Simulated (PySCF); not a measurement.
# Relativistic effects on the NMR shieldings of SMILES [Cl][Zr+2]12345678([Cl])(<-[cH]9[cH]->1[cH]->2[cH-]->3[cH]->49)<-[cH]1[cH]->5[cH]->6[cH-]->7[cH]->81, C₁₀H₁₀Cl₂Zr

Bonds: Zr1-C2, Zr1-C3, Zr1-C4, Zr1-C5, Zr1-C6, Zr1-C12, Zr1-C13, Zr1-C14, Zr1-C15, Zr1-C16, Zr1-Cl22, Zr1-Cl23, C2-C3, C2-C6, C3-C4, C4-C5, C5-C6, C12-C13, C12-C16, C13-C14, C14-C15, C15-C16. C2 carries H7; C3 carries H8; C4 carries H9; C5 carries H10; C6 carries H11; C12 carries H17; C13 carries H18; C14 carries H19; C15 carries H20; C16 carries H21.

Calculated values (PySCF 2.14.0): GIAO shieldings, PBE/pcSseg-1 (x2c-TZVPall-2c with s functions decontracted on Zr), isolated molecule, Gaussian nuclear model, structure from PBE0-D3(BJ)/def2-SVP.

Equivalent atoms are averaged.

Isotropic shieldings, SFX2C-1e:
```tsv
atoms	σ (ppm)
Zr1	1855
C2/C3/C4/C5/C6/C12/C13/C14/C15/C16	61.1
H7/H8/H9/H10/H11/H17/H18/H19/H20/H21	25.03
```

(1) What does spin–orbit coupling add to each value?

(2) How much does spin–orbit coupling lower the total energy, and what happens to the HOMO–LUMO gap?

## Answers

(1) 
```csv
atoms,place against the nearest atom past Zn,spin change,"σ, full (ppm)"
Zr1,itself,+382,2238
C2/C3/C4/C5/C6/C12/C13/C14/C15/C16,bonded,+0.4,61.6
H7/H8/H9/H10/H11/H17/H18/H19/H20/H21,2 bonds away,-0.02,25.02
```

Spin change: spin–orbit X2C less spin-free X2C; at a heavy nucleus it also holds the spin-dependent field terms, which shield all compounds of the element alike (a few ppm at F already). Among H and C the largest spin change is at C2/C3/C4/C5/C6/C12/C13/C14/C15/C16 (bonded): shielded by 0.4 ppm, so its chemical shift falls against a spin-free estimate.

(2) With screened-nuclear spin–orbit coupling the energy falls by 5.2 eV, nearly all of it in the cores of the heavy atoms; the gap goes from 3.27 to 3.26 eV.

Time and hardware: of two timed runs behind this (inputs of 23 atoms), the shorter took 2.6 min of wall time and the longer 6.9 min, on one thread of Arm Neoverse V1. The hosts were shared with other jobs.
